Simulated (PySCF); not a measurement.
**Calculated properties of `C=C/C=C/C1=CC=CC=N1`**

Compound: C9H9N.
Cartesian coordinates in Å at the GFN2-xTB level; atoms count from 1:
```xyz
19
C9H9N angstrom
C     -3.7017   -0.5734   -1.6915
C     -2.9516   -0.6170   -0.5921
C     -1.5580   -0.2626   -0.5635
C     -0.7984   -0.3073    0.5420
C      0.6059    0.0513    0.5618
C      1.3420   -0.0179    1.7510
C      2.6791    0.3305    1.7364
C      3.2509    0.7392    0.5408
C      2.4412    0.7764   -0.5865
N      1.1673    0.4465   -0.5841
H     -3.2926   -0.2631   -2.6389
H     -4.7433   -0.8455   -1.6829
H     -3.3881   -0.9329    0.3475
H     -1.1007    0.0561   -1.4896
H     -1.2222   -0.6228    1.4871
H      0.8637   -0.3411    2.6636
H      3.2684    0.2853    2.6416
H      4.2910    1.0202    0.4840
H      2.8372    1.0874   -1.5458
```

Structural features include: C=C double bond and pyridine-type ring nitrogen.

**GFN2-xTB geometry**

```yaml
Point_group_of_the_GFN2-xTB_geometry: Cs
Rotational_constants_A_B_C_of_the_GFN2-xTB_geometry: 4.825, 0.626, 0.554 GHz
```

From PBE0/pcSseg-1 ground state and GIAO shieldings, non-relativistic (PySCF):

```yaml
Dipole_moment: 1.66 D
HOMO_energy: -6.30 eV
LUMO_energy: -1.68 eV
HOMO–LUMO_gap: 4.62 eV
Lowest_Hirshfeld_atomic_charge: -0.15 e on N10
Highest_Hirshfeld_atomic_charge: +0.06 e on C5/H17
13C_chemical_shifts_computed_TMS_as_zero_by_class: 160.8 (C5), 155.6 (C9), 145.3 (C2), 144.3 (C3), 142.5 (C7), 138.4 (C4), 129.1 (C1), 128.7 (C6), 126.1 (C8) ppm
1H_chemical_shifts_computed_TMS_as_zero_by_class: 8.91 (H19), 8.37 (H14), 7.86 (H17), 7.19 (H16), 7.16 (H18), 6.85 (H13), 6.61 (H15), 5.89 (H11), 5.71 (H12) ppm
Isotropic_shieldings_of_nuclei_other_than_C_and_H_by_class: -76 (N10) ppm
Mayer_bond_orders_between_heavy_atoms: C1–C2 1.88, C2–C3 1.11, C3–C4 1.72, C4–C5 1.08, C5–C6 1.28, C6–C7 1.45, C7–C8 1.42, C8–C9 1.37, C9–N10 1.53, N10–C5 1.46
```

Monoisotopic mass (most abundant isotopes): 131.0735 u.

The rotational constants make it an asymmetric top with κ = (2B − A − C)/(A − C) = -0.97, nearer the prolate limit (−1). In atomic units the dipole is 0.65 e·bohr (1 au = 2.5417 D). With B = h/(8π²I), that is 505.379 GHz u Å² over I, the principal moments of inertia are 104.7, 807.7 and 912.4 u Å² (most abundant isotopes); the inertial defect Ic − Ia − Ib is 0.0 u Å² (zero for a rigid planar frame, negative otherwise).

The structure is a single GFN2-xTB conformer in the gas phase; no vibrational or solvent corrections.

Timing: the PBE0/pcSseg-1 NMR shielding run behind this (19 atoms in its input) needed 52 s of wall time on one thread (processor not recorded).
